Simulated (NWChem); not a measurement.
```tsv
	SMILES	formula	geometry optimised at
A	[Sb]([OH])([OH])[Br]	SbH2O2Br	PBE-D3(BJ)/def2-SVP
B	[Bi]([F])([TeH])[TeH]	BiH2Te2F	PBE-D3(BJ)/def2-SVP
C	C[Te]O[SiH3]	CH6OSiTe	PBE0/def2-SVP
D	[BeH][SiH3]	BeSiH4	PBE0/def2-SVP
```

Task: Rank by dipole moment, lowest first, as NWChem gives it at B3LYP/def2-SVP; def2 core potentials past Kr. Flexible species stand in one conformer each, which need not be the lowest.

Result: D (0.40 D), A (1.04 D), C (2.05 D), B (3.01 D)
